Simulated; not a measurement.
Cu(pzH)(CF3) (C₄H₄CuF₃N₂). Charge 0, multiplicity 1. Geometry PBE-D4/def2-SVP, basis def2-TZVP.

| run | HOMO (eV) | LUMO (eV) |
| --- | --- | --- |
| A | -7.54 | -0.33 |
| B | -8.64 | 0.78 |
| C | -5.06 | -2.23 |
| D | -6.26 | -1.34 |

No other spin state of charge 0 was run. Another isomer (singlet) lies 0.08 eV lower at PBE0-D4/def2-TZVP; other spin states weren't run for this one.

The runs used BHLYP, PBE, PBE0, ωB97M-V. Estimate which is which.

A BHLYP (50 % exact exchange); B ωB97M-V (range-separated); C PBE (0 % exact exchange); D PBE0 (25 % exact exchange). Exact exchange lowers occupied and raises empty levels; among semilocal functionals meta-GGAs tend to open the gap a little, and such runs are hard to tell apart. The gap grows from 2.83 eV (PBE) to 9.42 eV (ωB97M-V).

Timing: 4 timed runs behind this (inputs of 14 atoms) took 6 to 22 s of wall time each, on 4 threads of Arm Neoverse V2. The hosts were shared, and the program was a development build.
